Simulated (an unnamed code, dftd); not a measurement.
System: CH₃N, charge 0, singlet. CH3N (SMILES C=N).
B3LYP-D3(BJ)/def2-TZVP minimum from the unnamed code:
```xyz
5

C     -0.5561     0.1803     0.0310
N      0.6007    -0.3213    -0.0448
H     -1.4210    -0.4825    -0.0049
H     -0.7700     1.2493     0.1322
H      1.3223     0.4006     0.0002
```
Charge 0, spin multiplicity 1.

Quantity: enthalpy of formation at 298 K (by atomisation, with harmonic B3LYP-D3(BJ) thermal terms and the atoms' measured values of the G2/97 table; no spin-orbit terms), in kcal/mol. Radicals and triplets start from unrestricted determinants; spin-orbit coupling is neglected. Cores are frozen in correlated methods. Rows without X2C or -DK are non-relativistic. CBS(X,Y): correlation extrapolated as X^-3, Hartree-Fock from the larger set (Q,5: extrapolated as (X+1)exp(-9√X)). A bracket is a step between two methods taken in the basis named. The functionals are non-relativistic, so their misses hold any scalar relativity. 'core' is core correlation in cc-pwCVTZ, 'X2C' scalar relativity in cc-pVTZ-DK, both at CCSD(T). For partners of very few electrons the exact lower level stands in for a higher one.

Measured: 21.2 kcal/mol, 88.7 kJ/mol (Active Thermochemical Tables 1.112 (ions: stationary electron), as tabulated in the package chemicals); atomic spin-orbit terms, which the calculations lack, would raise the computed values.

| level | program | enthalpy of formation at 298 K (kcal/mol) | error against that value |
|---|---|---|---|
| HF/CBS(cc-pVQZ,cc-pV5Z) | unnamed code | 160.1 | 138.9 |
| r2SCAN-D3(BJ)/def2-TZVPD | unnamed code + dftd3 | 25.0 | 3.8 |
| B3LYP-D4/def2-TZVPD | unnamed code + dftd4 | 18.2 | -3.0 |
| r2SCANh-D4/def2-TZVPD | unnamed code + dftd4 | 28.8 | 7.6 |
| CCSD/cc-pVDZ | unnamed code | 66.1 | 44.9 |
| CCSD/cc-pVTZ | unnamed code | 43.0 | 21.8 |
| CCSD(T)/cc-pVDZ | unnamed code | 60.6 | 39.4 |
| CCSDT(Q)/cc-pVTZ | unnamed code | 35.1 | 13.9 |
| CCSD(T)/CBS(cc-pVQZ,cc-pV5Z) + [CCSDT(Q) - CCSD(T)]/cc-pVTZ + [CCSDTQ - CCSDT(Q)]/cc-pVDZ + core + X2C | unnamed code | 21.4 | 0.2 |
